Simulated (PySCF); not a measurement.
Field gradients from PBE0/pcSseg-1 densities (PySCF, non-relativistic) at GFN2-xTB geometries, isolated species, one conformer each; χzz is the principal value of largest magnitude, with Q(14N) = 0.02044 b, Q(17O) = −0.0256 b, Q(35Cl) = −0.0817 b. GFN2-xTB bond lengths can be off by several hundredths of an ångström, more for odd bonds, and the gradients follow them. These gradients aren't converged with respect to the basis.

Task: These 14N couplings (χzz in MHz, η) are listed in rising order: (-5.511, 0.37); (-5.004, 0.66); (-4.570, 0.04); (-4.345, 0.32); (-3.240, 0.19); (3.607, 0.31). Assign them to: N10 (pyridine-type nitrogen) in `[Cl:1][c:2]1[cH:3][cH:4][c:5](-[n:6]2[cH:7][cH:8][cH:9][n:10]2)[cH:11][cH:12]1`; the nitrile nitrogen of `CCP(C)CC#N`; the silicon-bound nitrogen of `CN([SiH3])C[SiH2]C(F)(F)F`; the silicon-bound nitrogen of `C[C@@H](C(F)F)[Si@H](C)N`; the nitrogen bonded to C and P of `CCP1(=NC)C=C1`; N9 (pyrrole-type nitrogen) in `[F:1][CH:2]([F:3])[O:4][c:5]1[cH:6][n:7][cH:8][nH:9]1`.

Result: -5.511 MHz, η 0.37: the silicon-bound nitrogen of `CN([SiH3])C[SiH2]C(F)(F)F`; -5.004 MHz, η 0.66: N10 (pyridine-type nitrogen) in `[Cl:1][c:2]1[cH:3][cH:4][c:5](-[n:6]2[cH:7][cH:8][cH:9][n:10]2)[cH:11][cH:12]1`; -4.570 MHz, η 0.04: the nitrile nitrogen of `CCP(C)CC#N`; -4.345 MHz, η 0.32: the silicon-bound nitrogen of `C[C@@H](C(F)F)[Si@H](C)N`; -3.240 MHz, η 0.19: N9 (pyrrole-type nitrogen) in `[F:1][CH:2]([F:3])[O:4][c:5]1[cH:6][n:7][cH:8][nH:9]1`; 3.607 MHz, η 0.31: the nitrogen bonded to C and P of `CCP1(=NC)C=C1`.

Task: Rank these 17O sites by the size of the quadrupole coupling, smallest first.
A. The furan-type oxygen of `Cc1ocpc1Cl`
B. O7 (sulfonyl oxygen) in `[CH3:1][CH2:2][CH2:3][C@H:4]([F:5])[S:6](=[O:7])(=[O:8])[Cl:9]`
C. The aryl ether oxygen of `FC(F)Oc1cnc[nH]1`

Result: B (7.619 MHz), A (8.651 MHz), C (11.44 MHz).

Task: Rank these 35Cl sites by the size of the quadrupole coupling, smallest first.
A. The aryl chlorine of `Clc1ccc(-n2cccn2)cc1`
B. The aryl chlorine of `Cc1ocpc1Cl`
C. The chlorine bonded to S of `CCC[C@H](F)S(=O)(=O)Cl`

Result: C (69.71 MHz), A (75.01 MHz), B (78.14 MHz).

All sites together:

```
nucleus                                                                                                            site  Vzz (au)     η  χzz (MHz)
    14N  N10 (pyridine-type nitrogen) in [Cl:1][c:2]1[cH:3][cH:4][c:5](-[n:6]2[cH:7][cH:8][cH:9][n:10]2)[cH:11][cH:12]1    -1.042  0.66     -5.004
    14N                                                                              the nitrile nitrogen of CCP(C)CC#N    -0.952  0.04     -4.570
    14N                                                         the silicon-bound nitrogen of CN([SiH3])C[SiH2]C(F)(F)F    -1.148  0.37     -5.511
    14N                                                          the silicon-bound nitrogen of C[C@@H](C(F)F)[Si@H](C)N    -0.905  0.32     -4.345
    14N                                                                 the nitrogen bonded to C and P of CCP1(=NC)C=C1     0.751  0.31      3.607
    14N                             N9 (pyrrole-type nitrogen) in [F:1][CH:2]([F:3])[O:4][c:5]1[cH:6][n:7][cH:8][nH:9]1    -0.675  0.19     -3.240
    17O                          O7 (sulfonyl oxygen) in [CH3:1][CH2:2][CH2:3][C@H:4]([F:5])[S:6](=[O:7])(=[O:8])[Cl:9]     1.267  0.22     -7.619
    17O                                                                       the aryl ether oxygen of FC(F)Oc1cnc[nH]1     1.903  0.81     -11.44
    17O                                                                             the furan-type oxygen of Cc1ocpc1Cl     1.438  0.07     -8.651
   35Cl                                                              the chlorine bonded to S of CCC[C@H](F)S(=O)(=O)Cl     3.631  0.09     -69.71
   35Cl                                                                       the aryl chlorine of Clc1ccc(-n2cccn2)cc1     3.907  0.08     -75.01
   35Cl                                                                                 the aryl chlorine of Cc1ocpc1Cl     4.070  0.04     -78.14
```

Cost: 8 timed runs behind this (PBE0/pcSseg-1 NMR shielding; inputs of 11 to 19 atoms) took 22 s to 2.9 min of wall time each (median 78 s), on one thread of Arm Neoverse V1 or Intel Xeon at 2.5 GHz (where recorded). Some hosts were shared with other jobs, which can slow a run.
